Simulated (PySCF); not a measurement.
# Levels of Fr⁵⁶⁺ from EOM-EA-GCCSD

Reference: closed-shell Fr⁵⁷⁺, [Ar] 3d10 4s2; one electron is added. Calculated with PySCF 2.14, two-component X2C-1e with screened spin-orbit coupling, an even-tempered Gaussian basis (18 s from 4.1 bohr⁻², ratio 2.6; 15 p from 5.3 bohr⁻², ratio 2.6; 10 d from 5.3 bohr⁻², ratio 2.6; 6 f from 5.5 bohr⁻², ratio 2.8); frozen [Ar]; the 90 highest virtual spinors dropped; of the others 68 kept and the rest restored at second order. No Breit or QED terms. Binding energies in eV.

| level | Koopmans |
| --- | --- |
| 4p1/2 | 3635.4 |
| 4p3/2 | 3400.4 |

Problem. How does correlation move these levels?

Solution. 4p1/2: second order 3636.9, EOM-CCSD 3636.6; 4p3/2: second order 3402.4, EOM-CCSD 3402.4.

For comparison, the ionisation energy of Fr⁵⁶⁺ is 3635 ± 5 eV (theoretical estimate listed by NIST; NIST Atomic Spectra Database, ionization energies).

Run time: the PySCF run behind this took 25 s of wall time on one thread of Arm Neoverse V1. The host was shared with other jobs, which can slow a run. Work shared with other runs, such as the integrals, isn't counted.
